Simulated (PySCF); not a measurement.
The aim was a calculation of C$_{2}$H$_{5}$, doublet, geometry from GFN2-xTB with DF-MP2/def2-SVP in PySCF.

The PySCF input:
```python
from pyscf import gto, scf, mp

mol = gto.Mole()
mol.atom = '''
    C    -0.02614715   -0.68564880   -0.01471818
    C     0.00914777    0.78429993    0.01653914
    H     0.98817534   -1.11000404   -0.01568722
    H    -0.53087951   -1.08690884    0.86435588
    H    -0.52155198   -1.05009079   -0.91400379
    H     0.10921562    1.30609826    0.94783358
    H     0.05703688    1.34899869   -0.89342413
'''
mol.basis = 'def2-svp'
mol.spin = 1
mol.verbose = 4
mol.build()

mf = scf.UHF(mol)
mf = mf.density_fit(auxbasis='def2-universal-jkfit')
mf.kernel()

pt = mp.MP2(mf)
pt.kernel()
print('E(MP2) = %.10f' % pt.e_tot)
```

Output, abridged:

```
PySCF version 2.14.0

[INPUT] verbose = 4
[INPUT] num. atoms = 7
[INPUT] num. electrons = 17
[INPUT] charge = 0
[INPUT] spin (= nelec alpha-beta = 2S) = 1
[INPUT] symmetry False subgroup None
[INPUT] Mole.unit = angstrom
[INPUT] Symbol           X                Y                Z      unit          X                Y                Z       unit  Magmom
[INPUT]  1 C     -0.026147150000  -0.685648800000  -0.014718180000 AA   -0.049410952438  -1.295688449637  -0.027813329252 Bohr   0.0
[INPUT]  2 C      0.009147770000   0.784299930000   0.016539140000 AA    0.017286779951   1.482112067216   0.031254444936 Bohr   0.0
[INPUT]  3 H      0.988175340000  -1.110004040000  -0.015687220000 AA    1.867380755649  -2.097603632761  -0.029644549456 Bohr   0.0
[INPUT]  4 H     -0.530879510000  -1.086908840000   0.864355880000 AA   -1.003216879043  -2.053960029969   1.633395887357 Bohr   0.0
[INPUT]  5 H     -0.521551980000  -1.050090790000  -0.914003790000 AA   -0.985590401925  -1.984383999028  -1.727216839914 Bohr   0.0
[INPUT]  6 H      0.109215620000   1.306098260000   0.947833580000 AA    0.206387610325   2.468168003171   1.791145877866 Bohr   0.0
[INPUT]  7 H      0.057036880000   1.348998690000  -0.893424130000 AA    0.107784082200   2.549238066497  -1.688326918778 Bohr   0.0

nuclear repulsion = 37.2771801555113
number of shells = 27
number of NR pGTOs = 83
number of NR cGTOs = 53
basis = def2-svp
ecp = {}

******** <class 'pyscf.df.df_jk.DFUHF'> ********
method = DFUHF
initial guess = minao
damping factor = 0
level_shift factor = 0
DIIS = <class 'pyscf.scf.diis.CDIIS'>
diis_start_cycle = 1
diis_space = 8
diis_damp = 0
SCF conv_tol = 1e-09
SCF conv_tol_grad = None
SCF max_cycles = 50
direct_scf = False
number electrons alpha = 9  beta = 8
Set gradient conv threshold to 3.16228e-05
******** <class 'pyscf.df.df.DF'> ********
auxbasis = def2-universal-jkfit
init E= -78.5549110732549

cycle= 1 E= -78.5105034979085  delta_E= 0.0444  |g|= 0.185  |ddm|= 1.64
cycle= 2 E= -78.5384863814597  delta_E= -0.028  |g|= 0.0587  |ddm|= 0.232
cycle= 3 E= -78.5419069983681  delta_E= -0.00342  |g|= 0.0219  |ddm|= 0.0952
cycle= 4 E= -78.5423722136106  delta_E= -0.000465  |g|= 0.00907  |ddm|= 0.0282
cycle= 5 E= -78.5425138844959  delta_E= -0.000142  |g|= 0.00346  |ddm|= 0.0195
cycle= 6 E= -78.5425368515815  delta_E= -2.3e-05  |g|= 0.00114  |ddm|= 0.00927
cycle= 7 E= -78.5425394165206  delta_E= -2.56e-06  |g|= 0.00037  |ddm|= 0.00326
cycle= 8 E= -78.5425396482954  delta_E= -2.32e-07  |g|= 0.000148  |ddm|= 0.000881
cycle= 9 E= -78.5425396862131  delta_E= -3.79e-08  |g|= 5.56e-05  |ddm|= 0.000378
cycle= 10 E= -78.5425396920203  delta_E= -5.81e-09  |g|= 2.26e-05  |ddm|= 0.000152
cycle= 11 E= -78.5425396931507  delta_E= -1.13e-09  |g|= 8.21e-06  |ddm|= 6.78e-05
cycle= 12 E= -78.5425396933073  delta_E= -1.57e-10  |g|= 2.58e-06  |ddm|= 2.84e-05
Extra cycle  E= -78.5425396933156  delta_E= -8.3e-12  |g|= 1.58e-06  |ddm|= 4.24e-06
converged SCF energy = -78.5425396933156  <S^2> = 0.76215326  2S+1 = 2.0121166

******** <class 'pyscf.mp.dfump2.DFUMP2'> ********
nocc = (np.int64(9), np.int64(8)), nmo = (53, 53)
E(DFUMP2) = -78.8156187061123  E_corr = -0.273079012796724
E(SCS-DFUMP2) = -78.8199649367288  E_corr = -0.277425243413182
E_corr(same-spin) = -0.0580033522417921
E_corr(oppo-spin) = -0.215075660554932
E(MP2) = -78.8156187061
```

Problem. Why isn't this the intended calculation, and what should change?

Solution. frozen was left out, so core electrons are correlated in a valence basis. The run ends without an error, but with the wrong result: -78.81562 Eh against -78.80946 Eh for the correct input (-3.87 kcal/mol). Signs: MP2 correlation energy -0.2731 Eh in place of -0.2669 Eh. Mend: frozen=2.
```diff
-pt = mp.MP2(mf)
+pt = mp.MP2(mf, frozen=2)
 pt.kernel()
```
